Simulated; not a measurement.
One composition, many first guesses: Ge2H10Si2, drawn as [SiH3][SiH]([GeH3])[GeH3]. Multiplicity 1 throughout.

Start A:

```xyz
14

Si    -0.4966     1.3733    -1.5487
Si    -0.5401    -0.3593    -0.1435
Ge     1.3815    -1.6131    -0.4230
Ge    -0.6286     0.4258     2.0288
H     -1.7177     2.1734    -1.3736
H     -0.4284     0.8735    -2.9297
H      0.6848     2.2012    -1.2649
H     -1.7201    -1.1920    -0.4185
H      2.1733    -1.6423     0.9090
H      0.9910    -3.0574    -0.8277
H      2.2515    -0.9776    -1.5372
H     -0.6536     1.9754     2.0139
H      0.6171    -0.0719     2.8052
H     -1.9140    -0.1090     2.7100
```
Charge 0, spin multiplicity 1.

Calculation: B3LYP (VWN5)/def2-TZVP, restricted as run.

```json
[
 {"": "A", "start": "torsions set: H5-Si1-Si2-Ge3 = 180 deg, Ge4-Si2-Ge3-H9 = 0 deg, Ge3-Si2-Ge4-H12 = 120 deg", "first stationary point": "minimum", "final structure": "same bonds", "point group; torsions H5-Si1-Si2-Ge3, Ge4-Si2-Ge3-H9, Ge3-Si2-Ge4-H12 (°)": "Cs; 177, 58, 61", "ΔE (kcal/mol)": "0.0"},
 {"": "B", "start": "force-field geometry of the drawing", "first stationary point": "minimum", "final structure": "same bonds", "point group; torsions H5-Si1-Si2-Ge3, Ge4-Si2-Ge3-H9, Ge3-Si2-Ge4-H12 (°)": "Cs; 58, 178, -58", "ΔE (kcal/mol)": "0.0"},
 {"": "C", "start": "torsions set: H5-Si1-Si2-Ge3 = 60 deg, Ge4-Si2-Ge3-H9 = 180 deg, Ge3-Si2-Ge4-H12 = 180 deg", "first stationary point": "minimum", "final structure": "same bonds", "point group; torsions H5-Si1-Si2-Ge3, Ge4-Si2-Ge3-H9, Ge3-Si2-Ge4-H12 (°)": "Cs; 58, 178, -178", "ΔE (kcal/mol)": "0.0"},
 {"": "D", "start": "torsions set: H5-Si1-Si2-Ge3 = 180 deg, Ge4-Si2-Ge3-H9 = -120 deg, Ge3-Si2-Ge4-H12 = 60 deg", "first stationary point": "first-order saddle (C1; mode on H; against the end: another conformation, H–Ge–Si–Si torsions 2/58/62/119/121/179° against 58/62/179°)", "final structure": "same bonds", "point group; torsions H5-Si1-Si2-Ge3, Ge4-Si2-Ge3-H9, Ge3-Si2-Ge4-H12 (°)": "Cs; 178, -62, 62", "ΔE (kcal/mol)": "0.0"},
 {"": "E", "start": "torsions set: H5-Si1-Si2-Ge3 = -60 deg, Ge4-Si2-Ge3-H9 = 60 deg, Ge3-Si2-Ge4-H12 = -60 deg", "first stationary point": "minimum", "final structure": "same bonds", "point group; torsions H5-Si1-Si2-Ge3, Ge4-Si2-Ge3-H9, Ge3-Si2-Ge4-H12 (°)": "Cs; -62, 58, -58", "ΔE (kcal/mol)": "0.0"},
 {"": "F", "start": "torsions set: H5-Si1-Si2-Ge3 = 0 deg, Ge4-Si2-Ge3-H9 = 120 deg, Ge3-Si2-Ge4-H12 = 0 deg", "first stationary point": "saddle of order 3 (Cs; mode on H; against the end: another conformation, Ge–Si–Si–H torsions 2/3/117/118/122/123° against 58/62/178/179°)", "final structure": "same bonds", "point group; torsions H5-Si1-Si2-Ge3, Ge4-Si2-Ge3-H9, Ge3-Si2-Ge4-H12 (°)": "Cs; 58, 178, 63", "ΔE (kcal/mol)": "0.0"}
]
```

A symmetric start tends to keep its symmetry and may stop on a saddle point; such points were followed down their imaginary modes. ΔE is the electronic energy of the final structure above the lowest one found. Bonds are judged by distance (1.2 times the sum of covalent radii, 1.32 for bridging hydrogen, 1.5 where pieces are held stiffly; atoms across a flat four-ring of two O, N, S or halogen bridges, and doubly bridged s-block atoms, are not joined). An optimiser finds the nearest stationary point, so a lower structure may exist.
